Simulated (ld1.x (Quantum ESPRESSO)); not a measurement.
LDA (PZ) ultrasoft dataset for Cu, scalar-relativistic all-electron reference.

ld1.x (Quantum ESPRESSO) 7.5 input, shortened:

```
&input
   title='Cu', zed=29., rel=1, dft='PZ', iswitch=3,
   config='[Ar] 3d9 4s0 4p0'
 /
 &inputp
   pseudotype=3, tm=.true., lloc=-1, rcloc=1.50,
   nlcc=.true., new_core_ps=.true., rcore=1.20,
   which_augfun='PSQ', rmatch_augfun_nc=.true.
 /
6
3S  1  0   2.00   0.00  0.95  1.20  0.0
4S  2  0   0.00   0.00  0.95  1.20  0.0
3P  2  1   6.00   0.00  1.05  1.45  0.0
4P  3  1   0.00   0.00  1.05  1.45  0.0
3D  3  2   9.00   0.00  1.35  1.60  0.0
3D  3  2   0.00   2.85  1.35  1.60  0.0
 &test
   configts(1)='3s2 3p6 3d9 4s0 4p0'
 /
```

All-electron outer shells of the reference configuration (LDA (PZ), scalar-relativistic, ld1.x):

```csv
shell,level (eV),outermost node (bohr),outermost maximum (bohr)
2p,-942.23,–,0.16
3s,-139.79,0.29,0.61
3p,-97.57,0.26,0.62
3d,-29.98,–,0.60
4s,-22.55,0.88,1.93
4p,-15.39,0.95,2.30
```

Results:

```json
{
 "Cutoffs needed": "55 Ry and 100 Ry (the cutoffs (Ry, on a coarse ladder) from which the occupation-weighted sum of valence levels, in a spherical-Bessel basis at the reference potential, stays within 10 and 1 mRy of its value at 400 Ry)",
 "Ghost test": "no extra level below or beside the all-electron valence levels (s, p, d, f tested) (spherical-Bessel basis up to 400 Ry, 20 bohr box)",
 "Configuration tests": "test run stopped at test 1 of 9 (negative rho)",
 "Lowest eigenvalue of the overlap operator": "0.10 (p channel)",
 "Density cutoff estimated by the generator": "392 Ry"
}
```

Generation and tests took about 1.2 s on one core of a shared server CPU.
